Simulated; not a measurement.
A nudged elastic band was laid between two geometries of BFH6OSi (10 atoms, charge 0, multiplicity 1).

Level of theory: RKS PBE0-D4/6-31G*.

* movable images: 5
* climbing image: yes
* spring: 5.0 eV/Å²
* optimiser: quadratic models (default)
* start path: through a guess of the saddle point
* force threshold: 0.05 eV/Å
* iteration limit: 60
* end points: relaxed

First end point:

```xyz
10
Properties=species:S:1:pos:R:3
B -0.143 -0.073 0.158
F -0.627 0.077 1.435
H 0.843 0.568 -0.110
H -0.989 -0.215 -0.707
O 0.465 -1.674 0.198
Si -0.748 -2.840 -0.163
H -0.200 -4.129 0.337
H -2.013 -2.513 0.529
H -0.884 -2.851 -1.633
H 0.949 -1.797 1.029
```

Last end point:

```xyz
10
Properties=species:S:1:pos:R:3
B 0.083 -0.147 -0.758
F 0.180 -1.695 2.677
H 0.631 0.844 -0.367
H -0.291 -0.278 -1.894
O -0.117 -1.147 0.139
Si -0.871 -2.653 -0.097
H 0.093 -3.708 0.288
H -2.088 -2.697 0.744
H -1.223 -2.763 -1.537
H 0.257 -1.203 1.877
```

Task: Which bonds break or form, and what moves?

Result: Bonds broken: B1–F2, O5–H10. Bonds formed: F2–H10. BFH6OSi becomes BH5OSi + FH.

Task: What energy profile does the band end with?

Result: The forces met the threshold. The highest image is number 2 of 0 to 6, 18.1 kcal/mol above the first end and 9.7 kcal/mol above the last; the last end lies 8.4 kcal/mol above the first. A vibrational analysis at the climbing image gives one clearly imaginary mode, 808i cm⁻¹: a first-order saddle point. The orbitals stay closed-shell, which can raise the energy where a bond breaks towards radicals; this wasn't checked here.

```json
{"image": "0", "path coordinate (Å)": "0.00", "energy (kcal/mol)": "0.0", "B1–F2 (Å)": "1.37", "O5–H10 (Å)": "0.97", "F2–H10 (Å)": "2.48"}
{"image": "1", "path coordinate (Å)": "2.16", "energy (kcal/mol)": "1.9", "B1–F2 (Å)": "1.37", "O5–H10 (Å)": "0.97", "F2–H10 (Å)": "2.26"}
{"image": "2", "path coordinate (Å)": "4.32", "energy (kcal/mol)": "18.1", "B1–F2 (Å)": "1.64", "O5–H10 (Å)": "1.31", "F2–H10 (Å)": "1.10"}
{"image": "3", "path coordinate (Å)": "5.65", "energy (kcal/mol)": "10.7", "B1–F2 (Å)": "2.67", "O5–H10 (Å)": "1.93", "F2–H10 (Å)": "0.94"}
{"image": "4", "path coordinate (Å)": "6.99", "energy (kcal/mol)": "10.3", "B1–F2 (Å)": "3.32", "O5–H10 (Å)": "1.78", "F2–H10 (Å)": "0.94"}
{"image": "5", "path coordinate (Å)": "8.32", "energy (kcal/mol)": "9.8", "B1–F2 (Å)": "3.65", "O5–H10 (Å)": "1.76", "F2–H10 (Å)": "0.94"}
{"image": "6", "path coordinate (Å)": "9.66", "energy (kcal/mol)": "8.4", "B1–F2 (Å)": "3.77", "O5–H10 (Å)": "1.78", "F2–H10 (Å)": "0.94"}
```

Task: What is the geometry of the highest image?

Result: 
```xyz
10
Properties=species:S:1:pos:R:3:forces:R:3
B 0.317 -0.365 -0.101 0.00 -0.05 0.02
F -0.501 0.390 1.098 0.00 0.00 0.00
H 1.456 -0.011 -0.035 0.00 0.00 0.00
H -0.314 -0.236 -1.116 0.00 0.01 0.00
O 0.039 -1.650 0.644 0.01 0.05 -0.03
Si -0.787 -2.944 -0.051 -0.01 -0.02 0.00
H 0.051 -3.523 -1.129 0.00 0.00 0.00
H -1.009 -3.937 1.029 0.00 0.00 0.00
H -2.091 -2.489 -0.605 0.00 0.00 0.00
H -0.508 -0.682 1.338 0.00 0.02 0.01
```

Task: What are the harmonic wavenumbers there?

Result: 808i, 83, 117, 192, 545, 666, 710, 737, 821, 879, 913, 949, 956, 972, 1012, 1067, 1224, 1284, 2088, 2274, 2293, 2300, 2599, 2703 cm⁻¹.

The run took 8.4 min on 1 thread of Arm Neoverse V2, with other jobs on the host, peak memory 0.15 GiB.
